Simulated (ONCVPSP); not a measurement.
How hard is this Mo (Z = 42) ONCV potential?

ONCVPSP 4.0.1 input, shortened (lines: element, Z, core and valence counts, functional; n l f; lmax; l rc ep ncon nbas qcut; lloc lpopt rc5 dvloc0; l nproj debl; icmod fcfact rcfact), LDA (Perdew-Wang 92), fully relativistic:

```
  Mo 42.00    6    4  -001012      upf
    1    0    2.00
    2    0    2.00
    2    1    6.00
    3    0    2.00
    3    1    6.00
    3    2   10.00
    4    0    2.00
    4    1    6.00
    4    2    5.00
    5    0    1.00
    2
    0    2.15    0.00    4    7    5.20
    1    1.35    0.00    4    8    6.40
    2    1.95    0.00    4    8    7.90
    4    5    1.10    6.00
    0    2    3.70
    1    1    2.20
    2    3    1.70
    2    0.40    1.05
```

Open shells are filled in proportion to 2j + 1.

**Question.** For each optimised wave give the share of its norm inside rc, the residual kinetic energy above qcut (Ha) and the cutoffs (Ha) for errors of 10, 1, 0.1 and 0.01 mHa per electron.

**Answer.**

| wave | norm inside rc | residual KE | 10 mHa | 1 mHa | 0.1 mHa | 0.01 mHa |
| --- | --- | --- | --- | --- | --- | --- |
| 4s | 0.986 | 4.0e-06 | 4.5 | 6.0 | 8.0 | 12.3 |
| 5s | 0.114 | 2.9e-05 | 3.5 | 5.5 | 11.6 | 21.4 |
| 4p j=3/2 | 0.639 | 1.8e-03 | 9.4 | 32.8 | 104.2 | 122.1 |
| 4p j=1/2 | 0.666 | 1.7e-03 | 9.5 | 31.8 | 104.3 | 122.4 |
| 4d j=5/2 | 0.574 | 1.2e-07 | 14.1 | 18.9 | 23.0 | 26.2 |
| d projector 2 j=5/2 | 0.107 | 4.5e-07 | 14.6 | 19.7 | 24.1 | 27.4 |
| d projector 3 j=5/2 | 0.119 | 2.9e-06 | 16.8 | 21.9 | 26.1 | 29.7 |
| 4d j=3/2 | 0.586 | 1.4e-07 | 14.3 | 19.1 | 23.2 | 26.3 |
| d projector 2 j=3/2 | 0.107 | 5.1e-07 | 14.7 | 19.9 | 24.2 | 27.6 |
| d projector 3 j=3/2 | 0.120 | 3.2e-06 | 16.9 | 22.1 | 26.2 | 29.8 |

The occupied waves need 33 Ha and 104 Ha for 1 and 0.1 mHa.

Time and hardware: the ONCVPSP run behind this took 5 s of wall time on one thread (processor not recorded).
